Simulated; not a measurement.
The gradient vanishes at this geometry of InH(OH)2 (point group C2v).

```xyz
6

In     0.3312     0.0000     0.0850
H      1.9954     0.0000     0.5094
O     -0.8351     1.6009    -0.2123
H     -0.3282     2.4209    -0.0850
O     -0.8352    -1.6009    -0.2122
H     -0.3282    -2.4208    -0.0849
```
Charge 0, spin multiplicity 1.

**Question.** Is this stationary point a minimum or a saddle point for PBE/def2-TZVP with def2 ECPs, restricted? Give the evidence from the Hessian.

**Answer.** Minimum. Vibrational wavenumbers (cm⁻¹): 138, 290, 322, 373, 389, 571, 580, 790, 828, 1773, 3720, 3721. Another start of this set ends 1.70 kcal/mol lower at this level (trigonal planar; that end against this one: another conformation, H–O–In–O torsions 0/180° against 180°; Cs).
